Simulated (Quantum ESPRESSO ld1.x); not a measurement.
At2+, 83 electrons, occupied as [Hg] 6p3. Method: non-relativistic Kohn-Sham, PBEsol, spin-unpolarised, spherical densities, point nucleus; relativity is left out, which matters for an element this heavy; computed with ld1.x of Quantum ESPRESSO 7.5.

Normalised radial functions P(r) = r R(r), r in bohr:

r,5s
0.0005904,0.0335
0.0006874,0.0386
0.0008002,0.0445
0.0009241,0.0509
0.001076,0.0584
0.001252,0.0670
0.001458,0.0766
0.001697,0.0873
0.00196,0.0985
0.002282,0.1114
0.002657,0.1253
0.003093,0.1402
0.003601,0.1557
0.004158,0.1705
0.004841,0.1859
0.005636,0.2000
0.006561,0.2119
0.007577,0.2198
0.008821,0.2228
0.01027,0.2185
0.01195,0.2046
0.01392,0.1788
0.01607,0.1416
0.01871,0.0878
0.02178,0.0190
0.02536,-0.0625
0.02952,-0.1514
0.03409,-0.2346
0.03969,-0.3090
0.04621,-0.3544
0.05379,-0.3541
0.06262,-0.2943
0.07232,-0.1780
0.08419,-0.0008
0.09801,0.2049
0.1141,0.3925
0.1328,0.5036
0.1534,0.4899
0.1786,0.3245
0.2079,0.0251
0.242,-0.3314
0.2818,-0.6270
0.3254,-0.7417
0.3788,-0.6176
0.441,-0.2500
0.5134,0.2661
0.5977,0.7823
0.6903,1.1401
0.8036,1.2951
0.9355,1.2174
1.089,0.9771
1.258,0.6927
1.464,0.4181
1.705,0.2171
1.984,0.0960
2.31,0.0356
2.668,0.0115
3.106,0.0028
3.616,0.0005
4.21,0.0001
4.901,0.0000
5.66,0.0000
6.589,0.0000
7.67,0.0000

5s: eigenvalue -167.10 eV, 4 radial nodes at r = 0.0226, 0.0842, 0.210, 0.476 bohr, <r> = 0.880 bohr, 90 % of the charge inside 1.25 bohr.

Cost: the run behind this took 0.6 s on one thread (processor not recorded).
